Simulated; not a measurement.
Consider the ligand exchange at a Ge–O bond: `F[Si](Cl)(Cl)[O][GeH3]` + `N=C=O` → `O=C=[N][GeH3]` + `O[Si](F)(Cl)Cl`.

Isolated molecules relaxed with PBE0-D4/def2-TZVP; ΔE leaves out vibrations. CCSD(T)/CBS is the MP2 limit (def2-TZVPP, def2-QZVPP) plus CCSD(T) − MP2 in def2-TZVPP, frozen cores. This one scheme is used for every species. DFT in def2-TZVPP. For Ge outer-core shells are correlated without core-valence functions, which leaves a few kJ/mol of doubt a bond. Scalar relativity is left out up to krypton. One conformer a species, not always the lowest.

```csv
level,ΔE (kJ/mol)
LDA (SPW92),1.7
HF/def2-SVP,-1.8
```

**Question.** What does CCSD(T)/CBS give? (Estimate.)

**Answer.** The calculation gave: +4.0 kJ/mol. The listed levels differ from it by -2.3, -5.8 kJ/mol.

Largest T1 diagnostic among the species: 0.018.

Leaving LDA and LC-ωPBE aside and taking each functional with its dispersion term where it has one, the values, not all of them listed here, spread over 11.3 kJ/mol, from PBE-QIDH to BLYP-D4. From r2SCAN to r2SCAN0 (25 % exact exchange), in def2-TZVPP and without D4, ΔE moves by −3.1 kJ/mol.

CCSD(T)/CBS has its own doubt, a few kJ/mol and more with outer-core shells, so smaller differences from it don't rank the levels.

Wall-clock times of runs on species here: PBE0-D4/def2-TZVP vibrational analysis (4 runs), 16 s to 1.9 min each. They ran on 2 to 3 threads of AMD EPYC 7R13 (where recorded), plus one NVIDIA H100 GPU for one of the runs. Some shared hosts and GPUs; development build.
